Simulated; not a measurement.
Results of a calculation; reference values are marked as such.
Question: At12+, configuration [Xe] 4f14 5d5 (the NIST ground configuration). Level of theory: scalar-relativistic Kohn-Sham, PBEsol, spin-polarised, spherical densities, finite nucleus; open shells are filled with parallel spins first (spin-orbit coupling, left out, can overturn this in heavy ions); Fermi nuclear charge, rms radius 5.5391 fm (a radial shooting solver on a logarithmic mesh with Libxc functionals). Some entries of the table are withheld. Estimate them.

orbital,occ.,eigenvalue (hartree),<1/r> (bohr^-1),<r^2> (bohr^2)
1s up,1,-3529.372,107.2,0.0003254
1s down,1,-3529.372,107.2,0.0003254
2s up,1,-646.3609,25.20,0.004913
2s down,1,-646.3293,25.20,0.004913
2p up,3,-551.2274,21.86,0.004237
2p down,3,-551.2008,21.86,0.004237
3s up,1,-163.5475,9.336,0.03152
3s down,1,-163.5328,9.336,0.03152
3p up,3,-136.5422,8.373,0.03294
3p down,3,-136.5263,8.373,0.03293
3d up,5,-110.1967,7.835,0.02730
3d down,5,-110.1724,7.835,0.02730
4s up,1,-44.35285,4.044,0.1487
4s down,1,-44.32251,4.043,0.1487
4p up,3,-35.49184,3.618,0.1709
4p down,3,-35.46251,3.617,0.1708
4d up,5,-25.61262,3.262,0.1894
4d down,5,-25.57795,3.264,0.1891
4f up,7,-14.79806,2.897,0.2035
4f down,7,-14.75678,2.903,0.2020
5s up,1,-14.26083,1.784,0.6634
5s down,1,-14.08601,1.797,0.6575
5p up,3,-11.58033,(1),0.8206
5p down,3,-11.37732,(2),0.8152
5d up,5,-8.46177,(3),(4)
5d down,0,-8.24269,(5),(6)

Answer: 
(1) 5p up <1/r> (bohr^-1): 1.568
(2) 5p down <1/r> (bohr^-1): 1.578
(3) 5d up <1/r> (bohr^-1): 1.325
(4) 5d up <r^2> (bohr^2): 1.101
(5) 5d down <1/r> (bohr^-1): 1.327
(6) 5d down <r^2> (bohr^2): 1.104

Run time: the calculation behind this needed 0.32 s of wall time on one thread (processor not recorded).
